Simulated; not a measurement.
C3H5FGe can be A, `FC1=[CH][GeH2][CH2]1`, or B, `[CH3][GeH2][C]#CF`.

Program: an electronic-structure code. Geometries: PBE0-D4/def2-TZVP. ΔE: electronic, gas phase. CBS: MP2 limit from def2 TZ/QZ plus the TZ coupled-cluster correction, frozen cores. Functionals use def2-TZVPP. B3LYP here is the variant with VWN-RPA as its local correlation; programs differ in this. For Ge outer-core shells are correlated without core-valence functions, which leaves a few kJ/mol of doubt a bond. Scalar relativity is left out up to krypton.

A:

```xyz
10

F    -1.219   -1.492    1.457
C    -0.643   -0.593    0.655
C    -1.176    0.559    0.240
Ge    0.443    0.934   -0.758
C     0.737   -0.827    0.128
H    -2.149    0.967    0.471
H     1.324    2.097   -0.275
H     0.352    0.920   -2.292
H     1.509   -0.867    0.898
H     0.824   -1.697   -0.525
```

B:

```xyz
10

C     0.000    0.670    1.508
Ge   -0.511   -0.694    0.216
C     0.250   -0.268   -1.473
C     0.739    0.015   -2.534
F     1.254    0.311   -3.657
H    -0.429    0.443    2.485
H    -0.361    1.646    1.182
H     1.086    0.709    1.599
H     0.010   -2.079    0.631
H    -2.038   -0.753    0.042
```

Which isomer does CCSD(T)/CBS put lower? Give the gap. (Best estimate.)

Computed: A, by 101.1 kJ/mol.

Give E(B) − E(A) in kJ/mol with CCSD/def2-TZVPP, LDA (SPW92), BLYP-D4, CCSD(T)/def2-SVP, B3LYP, PBE0-D4, B3LYP-D4. (Estimate.)

Computed: CCSD/def2-TZVPP 91.7, LDA (SPW92) 137.4, BLYP-D4 89.0, CCSD(T)/def2-SVP 91.8, B3LYP 89.5, PBE0-D4 117.3, B3LYP-D4 94.2. None reverses the order clearly.

Does the order hold for the free energy at 298.15 K (harmonic terms from PBE0-D4)? (Estimate.)

Computed: Yes: G(B) − G(A) = +88.2 kJ/mol.

Largest T1 diagnostic: 0.012.

In def2-TZVPP, CCSD(T) changes the Hartree–Fock value by +18.3 kJ/mol (the triples alone add +2.8 kJ/mol) and MP2 changes it by +16.2 kJ/mol. The D4 term adds +4.7 kJ/mol with B3LYP and +2.2 kJ/mol with PBE0; it sums over pairs of atoms, weighted by their polarisabilities, and B3LYP, whose exchange is more repulsive, gets the larger term.

Wall-clock times of runs on species here (10 atoms): BLYP-D4/def2-TZVPP single point (2 runs), 1 to 2 s each; PBE0-D4/def2-TZVPP single point (2 runs), 1.6 to 3.2 s each; B3LYP-D4/def2-TZVPP single point (2 runs), 2.4 to 4.6 s each; PBE0-D4/def2-TZVP relaxation (2 runs), 13 to 22 s each; CCSD(T)/def2-TZVPP single point (2 runs), 46 s to 3.1 min each; PBE0-D4/def2-TZVP vibrational analysis (2 runs), 80 s to 2.6 min each. They ran on 4 threads of Arm Neoverse V1 or Intel Xeon 6975P-C. The hosts were shared with other jobs. The program was a development build.
